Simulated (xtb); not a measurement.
Someone meant to run xtb 6.7.1 with GFN2-xTB on thulium atom (Tm), doublet (GFN-xTB shapes and energies of metal compounds can be far from the true ones) (GFN-xTB holds the 4f electrons in the core, so unpaired electrons go into valence orbitals and the state isn't the physical one), atoms displaced at random by about 0.06 Å a coordinate.

xtb was given this input:
```
$ xtb mol.xyz --gfn 2 --chrg 0 --uhf 1 --opt --alpb thhf --json

# file mol.xyz
1

Tm     0.03075908     0.05312810     0.01464214
```

The log (banner, timings and long lists left out):

```
   ID    Z sym.   atoms
    1   69 Tm     1

           -------------------------------------------------
          |                Calculation Setup                |
           -------------------------------------------------

########################################################################
[ERROR] Program stopped due to fatal error
-2- Could not setup defaults
-1- solv_model_loadInternalParam: solvent: 'thhf' is not parametrized
########################################################################
```

Question: Find the mistake and give the fix.

Answer: The solvent name is misspelt. The program stops before any SCF cycle: `-1- solv_model_loadInternalParam: solvent: 'thhf' is not parametrized`. Mend: a solvent from the ALPB list, or none as in the mended run.
```diff
-$ xtb mol.xyz --gfn 2 --chrg 0 --uhf 1 --opt --alpb thhf --json
+$ xtb mol.xyz --gfn 2 --chrg 0 --uhf 1 --opt --json
```
The mended run converges to -0.83197 Eh.
